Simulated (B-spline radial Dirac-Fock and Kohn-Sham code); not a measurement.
**Core and valence levels of U⁸⁷⁺**

System: U⁸⁷⁺ in the configuration [He] 2s2 2p1; nuclear rms radius 5.8571 fm (A = 238).

Input of the calculation (task.json; shells as n, l, electrons):

```json
{"items": [{
  "Z": 92,
  "q": 87,
  "cfg": [[1, 0, 2], [2, 0, 2], [2, 1, 1]],
  "A": 238,
  "rrms": 5.8571,
  "do": ["binding"]
}]}
```

Launch: `python xray_run.py task.json out`

The computed values come from an atomic code on a B-spline grid: Dirac-Fock energy differences between relaxed states, corrected for Breit and QED terms. Electron correlation is not included. Energies are counted from the vacuum level.

All terms are in eV, carry their sign (relaxation lowers the binding energy) and add up to the binding energy; ⟨r⟩ is the mean radius of the orbital in the initial state.

| subshell | −ε (Koopmans) | relaxation | Breit | QED | binding energy | ⟨r⟩ (bohr) |
| --- | --- | --- | --- | --- | --- | --- |
| 1s | 128248.9 | -10.71 | -379.17 | -259.54 | 127599.5 | 0.014 |
| 2s | 32038.5 | -0.90 | -44.87 | -46.41 | 31946.3 | 0.055 |
| 2p | 28959.9 | -0.87 | -40.96 | -6.63 | 28911.4 | 0.053 |

For the deepest level, K (1s), the Breit terms make up -0.297 % of the binding energy, QED -0.203 % and orbital relaxation -0.008 %.

Going to the tabulated ground configuration of the next ion removes an electron from L2,3 (2p), computed at 28911.4 eV. NIST lists 31640 ± 250 eV as the ionisation energy of this species (theoretical), +2728.59 eV from the computed value. Where a p, d or f shell is open in either ion the computed value averages over both j values and all terms, while the table refers to the lowest levels; that difference holds spin-orbit splitting (largest in heavy or highly charged ions), term energies where several electrons share open shells, and correlation, and it can reach 10 % or more.
